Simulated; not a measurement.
Cartesian coordinates (Å):
```xyz
10

C      2.0646    -0.3420    -0.1695
B      0.7145    -0.2602     0.0986
C     -0.7907    -0.2374     0.3597
N     -1.4768     1.0028    -0.0193
H      2.4559    -0.8784    -1.0270
H      2.8157     0.1295     0.4543
H     -0.9543    -0.4263     1.4277
H     -1.1731    -1.1469    -0.1428
H     -2.4818     0.8785    -0.0214
H     -1.1986     1.3050    -0.9440
```
Charge +1, spin multiplicity 2.

Calculation: frozen-core CCSD(T)/cc-pVTZ // B3LYP-D3(BJ)/def2-TZVP. The geometry is that of the parent before the electron was removed.

```yaml
HF energy: -158.08744 Ha
MP2 correlation energy: -0.58608 Ha
```

Q: Estimate the CCSD correlation energy, the (T) correction, the total energy and the T1 diagnostic.

A: 
The CCSD correlation energy is -0.62808 Ha and the (T) correction comes out as -0.02379 Ha. The CCSD(T) total energy is -158.73931 Ha and the T1 diagnostic is 0.012.
